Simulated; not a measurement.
Cl V, configuration [Ne] 3s2 3p1 (the NIST ground configuration). Method: scalar-relativistic Kohn-Sham, PBE, spin-polarised, spherical densities, finite nucleus; open shells are filled with parallel spins first; Fermi nuclear charge, rms radius 3.3654 fm; computed with a radial shooting solver on a logarithmic mesh with Libxc functionals.

Normalised radial functions P(r) = r R(r), r in bohr:

```
   r/bohr * 2s up, o 3s up, + 3p down (the largest magnitude, 1.57, reaches the edge; | marks zero, & curves that meet)
 0.006744                             +o  *
 0.008505                             + o  *
  0.01073                             + o   *
  0.01363                             +  o   *
   0.0172                             +  o    *
  0.02169                             +   o     *
  0.02757                             |+  o      *
  0.03477                             |+  o       *
  0.04384                             |+   o       *
  0.05574                             | +  o      *
  0.07029                             |  +o      *
  0.08864                             |  o+   *
   0.1127                             |o * +
   0.1421                         * o |     +
   0.1792                 *      o    |      +
   0.2278         *            o      |       +
   0.2873    *               o        |       +
   0.3624  *                  o       |     +
   0.4606    *                    o   | +
   0.5809          *                + | o
   0.7326                 *   +       |       o
   0.9314                +      *     |             o
    1.175              +           *  |                o
    1.481              +             *|              o
    1.883                  +          *         o
    2.375                      +      *    o
    2.995                          +  * o
    3.807                            +&
    4.801                             &
```

2s up: eigenvalue -316.51 eV, 1 radial node at r = 0.124 bohr, <r> = 0.443 bohr, 90 % of the charge inside 0.692 bohr. 3s up: eigenvalue -74.644 eV, 2 radial nodes at r = 0.120, 0.549 bohr, <r> = 1.35 bohr, 90 % of the charge inside 1.99 bohr. 3p down (empty): eigenvalue -58.468 eV, 1 radial node at r = 0.519 bohr, <r> = 1.45 bohr, 90 % of the charge inside 2.18 bohr.

The calculation behind this needed 0.15 s of wall time on one thread of Arm Neoverse N1. The host was shared with other jobs, which can slow a run.
